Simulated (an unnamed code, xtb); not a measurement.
Relative energy of two isomers of CH7FGeOSi

Structure X is `CO[SiH2][GeH2][F]`, a singlet and structure Y is `C[O][GeH2][SiH2]F`, a singlet. Both are isolated molecules in the gas phase, relaxed with B3LYP/def2-SVP; the shapes shown needn't be the lowest conformers.

X (Å):

```xyz
12

C     1.1399   -0.1991   -0.1294
F    -2.9692   -1.9832   -1.5148
Ge   -2.3526   -2.0769    0.1329
O    -0.0981    0.4750   -0.1596
Si   -1.4616    0.0891    0.7150
H     1.0484   -1.2498   -0.4629
H     1.8343    0.3149   -0.8117
H     1.5872   -0.1968    0.8826
H    -1.1761    0.0640    2.1865
H    -2.4715    1.1349    0.4131
H    -3.5631   -2.4865    1.0065
H    -1.3255   -3.2344    0.1175
```

Y (Å):

```yaml
atoms:
  - { symbol: C, position_ang: [-0.7406, -1.9068, 1.8671] }
  - { symbol: F, position_ang: [2.3171, 3.1048, 0.8595] }
  - { symbol: Ge, position_ang: [0.7847, 0.1920, 0.8175] }
  - { symbol: O, position_ang: [-0.1626, -0.6437, 2.1001] }
  - { symbol: Si, position_ang: [1.4315, 2.2215, 1.9145] }
  - { symbol: H, position_ang: [0.0146, -2.6817, 1.6262] }
  - { symbol: H, position_ang: [-1.2667, -2.2245, 2.7828] }
  - { symbol: H, position_ang: [-1.4806, -1.8893, 1.0420] }
  - { symbol: H, position_ang: [-0.1236, 0.4050, -0.4219] }
  - { symbol: H, position_ang: [1.9766, -0.7102, 0.4030] }
  - { symbol: H, position_ang: [0.2402, 3.0232, 2.3060] }
  - { symbol: H, position_ang: [2.2752, 1.9404, 3.1079] }
```

Quicker runs give these differences E(Y) − E(X): GFN2-xTB +0.379 eV; HF/STO-3G −0.398 eV (at GFN2-xTB geometries); r2SCAN-D4/def2-SVP −0.106 eV (at GFN2-xTB geometries).

**Question.** Which of the two would you expect CCSD(T)/def2-SVP + ΔMP2/def2-TZVPP electronic energies to favour?

**Answer.** Structure Y; the calculation gives E(Y) − E(X) = −0.107 eV.

How the difference moves with the method:

```tsv
level	geometry	E(Y) − E(X) (eV)	departure from the last row (eV)	job, with rough time for the two
GFN2-xTB	GFN2-xTB	+0.379	+0.485	optimisation
HF/STO-3G	GFN2-xTB	−0.398	−0.292	single point, 0.68 s
r2SCAN-D4/def2-SVP	GFN2-xTB	−0.106	0.000	single point, 3.8 s
B3LYP/def2-SVP	B3LYP/def2-SVP	−0.047	+0.060	optimisation, 1.9 min
HF/def2-SVP	B3LYP/def2-SVP	−0.043	+0.064	part of the CCSD(T) run
MP2/def2-SVP	B3LYP/def2-SVP	−0.082	+0.024	part of the CCSD(T) run
CCSD(T)/def2-SVP	B3LYP/def2-SVP	−0.074	+0.032	single point
CCSD(T)/def2-SVP + ΔMP2/def2-TZVPP	B3LYP/def2-SVP	−0.107		single point, 53 s
```

As drawn, Y has 1 Ge–O, 1 F–Si in place of 1 O–Si, 1 F–Ge.

GFN2-xTB puts the two in the other order. The largest departure from CCSD(T)/def2-SVP + ΔMP2/def2-TZVPP is that of GFN2-xTB, 0.485 eV. The last row adds to CCSD(T) the change of the MP2 difference between the two basis sets, here −0.032 eV.

With thermal terms from frequencies at re-optimised GFN2-xTB minima (ideal gas, soft modes damped towards free rotors, one conformer each, 298.15 K, 1 atm): the zero-point term adds −0.004 eV; ΔH is −0.112 and ΔG −0.102 eV.

The correlated steps freeze 17 core orbitals; the filled d shell of Ge is correlated, in a basis made for valence electrons. Programs: unnamed code, xtb 6.7.1; the last row on 2 threads of Intel(R) Xeon(R) Platinum 8375C CPU @ 2.90GHz (Ice Lake) on a shared host.
